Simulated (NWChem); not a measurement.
|  | SMILES | formula | geometry optimised at |
|---|---|---|---|
| A | S[Si](Cl)(Cl)S | SiH2S2Cl2 | B3LYP/6-31G* (spherical d) |
| B | [GeH3][O][SiH3] | GeSiH6O | PBE-D3(BJ)/def2-SVP |
| C | C=C[Si@H](F)OC | C3H7FOSi | B3LYP/6-31G* (spherical d) |
| D | C=C=C([SiH3])Cl | C3H5ClSi | PBE-D3(BJ)/def2-SVP |

### Question
Rank by vertical ionisation energy (ΔSCF), lowest first, as NWChem gives it at BHandHLYP/def2-SVP. Flexible species stand in one conformer each, which need not be the lowest.

### Answer
D (9.40 eV), A (10.01 eV), C (10.33 eV), B (10.61 eV)
